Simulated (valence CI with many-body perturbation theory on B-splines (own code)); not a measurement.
The numbers below are computed, except where a source is named.
**Md69+: what the settings do**

Level of theory: relativistic CI+MBPT: four valence electrons over a frozen Dirac-Fock core [Ar] 3d10, a basis of 6 s, 6 p, 5 d, 3 f, 1 g functions for each j, with the one-electron correlation potential Σ1 (screened to all orders), the two-electron term Σ2, the three-electron term Σ3, Breit, model QED; selected single and double excitations, second order for the rest (own B-spline code, finite nucleus).

The last digits are not significant, and no measured levels were compared; by estimate large intervals hold to a few tenths of a per cent, small ones and those within an open d or f shell to about a per cent.

The reference run has the lowest level (4s^2 4p1/2^2) J=0 and an ionisation energy of 5585.27 eV. Its largest variational space holds 9996 state functions.

Levels are named by their leading jj configuration (3d3/2^4 stands for four electrons in 3d with j = 3/2), which in mixed levels can hold well under half, so a name can repeat and another be missing.

Changed runs:
A. correlating orbitals by l 3 3 3 2 1 → 6 3 4 2 2
B. correlating orbitals by l 3 3 3 2 1 → 5 1 1 1 3
C. scale of Σ1 1 → 0.9
D. Davidson tolerance 2e-05 → 0.03 (bad on purpose)

Excitation energies of the reference run in cm⁻¹, and shifts in cm⁻¹:

```
                 Level  Reference        A      B      C     D
(4s^2 4p1/2 4p3/2) J=1    4165420      +37   -345   -517     0
(4s^2 4p1/2 4p3/2) J=2    4216740      +26   -248   -516     0
(4s 4p1/2^2 4p3/2) J=2    5583200     +172    +70   -328     0
(4s 4p1/2^2 4p3/2) J=1    5759980     +157   +235   -322     0
(4s^2 4p1/2 4d3/2) J=2    6196380     +8.4   -341   -176     0
(4s^2 4p1/2 4d3/2) J=1    6442730     +1.1    -72   -189  +0.6
(4s^2 4p1/2 4d5/2) J=2    7145250      +27   -349   -368  +0.1
(4s^2 4p1/2 4d5/2) J=3    7160820      +12   -288   -369     0
(4s 4p1/2^2 4d3/2) J=1    7630030     +153   +151    +12     0
(4s 4p1/2^2 4d3/2) J=2    7682300     +138   +200    +10     0
    (4s^2 4p3/2^2) J=2    8423480      +50   -541  -1030     0
    (4s^2 4p3/2^2) J=0    8538850      +34   -411  -1033     0
Ionisation energy (eV)    5585.27  +0.0082  -0.10  -0.24     0
```

Run times: 5 timed runs behind this took 31 to 42 s of wall time each (median 39 s), on one thread of Arm Neoverse N1. The hosts were shared, so the times are rough.
